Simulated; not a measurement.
All-electron atom: Sm12+ in [Kr] 4d10 4f2 5s2. Method: Dirac Kohn-Sham, LDA (Slater exchange, Perdew-Zunger correlation), spin-unpolarised, spherical densities, finite nucleus; open shells fill j = l - 1/2 first; Fermi nuclear charge, rms radius 5.0819 fm; computed with a radial shooting solver on a logarithmic mesh with Libxc functionals.

Spin-orbit splittings of the eigenvalues, e(l+1/2) - e(l-1/2), with zeta = 2 splitting/(2l+1) and mean radii in bohr:

shell  occ.  splitting (eV)  zeta (eV)  <r> j=l-1/2  <r> j=l+1/2
2p        6           602.1      401.4      0.08076      0.08739
3p        6           121.9      81.28       0.2443       0.2570
3d       10           26.49      10.60       0.2286       0.2326
4p        6           28.15      18.76       0.5825       0.6092
4d       10           5.253      2.101       0.6372       0.6458
4f        2          0.8704     0.2487       0.7096       0.7135
5p        0           7.150      4.766        1.241        1.284

Cost: the calculation behind this needed 0.2 s (wall time) on one thread (processor not recorded).
